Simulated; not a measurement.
`CC[BH][GeH3]` + NH₃ → `N[BH][GeH3]` + `CC`  (ligand exchange at a B–C bond)

Program: an electronic-structure code. Geometries: PBE0-D4/def2-TZVP. ΔE: electronic, gas phase. CCSD(T)/CBS adds triple-zeta CCSD(T) − MP2 to the extrapolated MP2 energy (def2 sets, frozen cores). This one scheme is used for every species. DFT in def2-TZVPP. B3LYP here is the variant with VWN-RPA as its local correlation; programs differ in this. For Ge outer-core shells are correlated without core-valence functions, which leaves a few kJ/mol of doubt a bond. Scalar relativity is left out up to krypton. Each species was taken in one conformer, which may not be the lowest.

Task: Is it downhill or uphill in electronic energy at CCSD(T)/CBS, and by how much? (Best estimate.)

Result: The calculation gave: Downhill: ΔE = -1.51 eV.

Task: What do these levels give: r2SCAN-D4, B3LYP, HF/def2-TZVPP, MP2/def2-TZVPP, SCS-MP2/def2-TZVPP, MP2/def2-QZVPP? (Best estimate.)

Result: The calculation gave: r2SCAN-D4 -1.56, B3LYP -1.64, HF/def2-TZVPP -1.59, MP2/def2-TZVPP -1.55, SCS-MP2/def2-TZVPP -1.57, MP2/def2-QZVPP -1.53 eV.

Largest T1 diagnostic among the species: 0.013.

The D4 term adds +0.07 eV with B3LYP and +0.04 eV with PBE0; it sums over pairs of atoms, weighted by their polarisabilities, and B3LYP, whose exchange is more repulsive, gets the larger term. In def2-TZVPP, CCSD(T) changes the Hartree–Fock value by +0.05 eV (the triples alone add −0.00 eV) and MP2 changes it by +0.04 eV.

Wall times of runs on species here (4 to 13 atoms): PBE0-D4/def2-TZVPP single point (4 runs), 0.46 to 3.5 s each on 2 to 4 threads; CCSD(T)/def2-QZVPP single point (2 runs), 10 s to 4.8 min each on 2 threads. They ran on various AMD EPYC and Arm Neoverse processors (where recorded). Some hosts were shared, and the program was a development build.
